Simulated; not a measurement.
All-electron atom: Pm4+ in [Xe] 4f3 (the NIST ground configuration).

Calculated with a radial shooting solver on a logarithmic mesh with Libxc functionals: Dirac Kohn-Sham, exchange-only PBE, spin-unpolarised, spherical densities, finite nucleus; open shells fill j = l - 1/2 first; Fermi nuclear charge, rms radius 4.962 fm.

Energy parts (hartree):
total: -10020.3509
kinetic: 10838.0917
electron-nucleus: -24417.0158
Hartree: 3783.1827
exchange: -224.6094

Orbitals (lengths in bohr, moments of r in powers of bohr; r(90%) holds 90 % of the orbital's charge):
\begin{tabular}{lrrrrrrr}
orbital & occ. & eigenvalue (hartree) & r(90%) & <r^4> & <r^2> & <r> & small-component weight \\ \hline
1s1/2 & 2 & -1654.642 & 0.0419 & 1.418e-06 & 0.0007317 & 0.02318 & 5.13e-02 \\
2s1/2 & 2 & -270.4684 & 0.153 & 0.0002289 & 0.01150 & 0.09846 & 1.12e-02 \\
2p1/2 & 2 & -256.2335 & 0.136 & 0.0001428 & 0.008391 & 0.08245 & 1.13e-02 \\
2p3/2 & 4 & -235.6477 & 0.144 & 0.0001826 & 0.009639 & 0.08897 & 1.05e-02 \\
3s1/2 & 2 & -60.48832 & 0.382 & 0.009093 & 0.07749 & 0.2602 & 3.50e-03 \\
3p1/2 & 2 & -54.38396 & 0.375 & 0.008360 & 0.07258 & 0.2499 & 3.44e-03 \\
3p3/2 & 4 & -50.24638 & 0.393 & 0.01005 & 0.07986 & 0.2624 & 3.24e-03 \\
3d3/2 & 4 & -39.63102 & 0.366 & 0.007472 & 0.06452 & 0.2340 & 3.12e-03 \\
3d5/2 & 6 & -38.73478 & 0.371 & 0.007913 & 0.06657 & 0.2379 & 3.05e-03 \\
4s1/2 & 2 & -13.51194 & 0.848 & 0.2252 & 0.3938 & 0.5907 & 1.11e-03 \\
4p1/2 & 2 & -11.18377 & 0.880 & 0.2588 & 0.4166 & 0.6052 & 1.04e-03 \\
4p3/2 & 4 & -10.26883 & 0.920 & 0.3095 & 0.4556 & 0.6331 & 9.66e-04 \\
4d3/2 & 4 & -6.43157 & 1.01 & 0.4486 & 0.5272 & 0.6746 & 8.14e-04 \\
4d5/2 & 6 & -6.26695 & 1.03 & 0.4747 & 0.5423 & 0.6843 & 7.95e-04 \\
4f5/2 & 3 & -1.82222 & 1.45 & 2.058 & 0.9509 & 0.8713 & 4.80e-04 \\
4f7/2 & 0 & -1.80083 & 1.46 & 2.132 & 0.9676 & 0.8788 & 4.74e-04 \\
5s1/2 & 2 & -3.07050 & 1.96 & 6.413 & 2.108 & 1.372 & 2.61e-04 \\
5p1/2 & 2 & -2.39519 & 2.17 & 9.657 & 2.557 & 1.507 & 2.17e-04 \\
5p3/2 & 4 & -2.24720 & 2.28 & 11.59 & 2.803 & 1.579 & 2.00e-04 \\
5d3/2 & 0 & -1.31409 & 3.02 & 34.82 & 4.749 & 2.044 & 1.20e-04 \\
5d5/2 & 0 & -1.29660 & 3.06 & 36.58 & 4.873 & 2.071 & 1.17e-04 \\
6s1/2 & 0 & -1.11836 & 4.18 & 134.4 & 9.896 & 2.988 & 6.87e-05 \\
6p1/2 & 0 & -0.92585 & 4.67 & 208.9 & 12.30 & 3.328 & 5.85e-05 \\
6p3/2 & 0 & -0.89227 & 4.82 & 237.1 & 13.12 & 3.435 & 5.61e-05 \\
\end{tabular}

The highest occupied level is 4f5/2 at -49.585 eV. Summed over all electrons, <r^2> = 33.56 bohr^2, which gives a Langevin (diamagnetic) susceptibility term of -26.6 x 10^-6 cm^3/mol. The density falls to 0.001 e/bohr^3 at r = 3.21 bohr.

Run time: the run behind this took 0.21 s of wall time on one thread (processor not recorded).
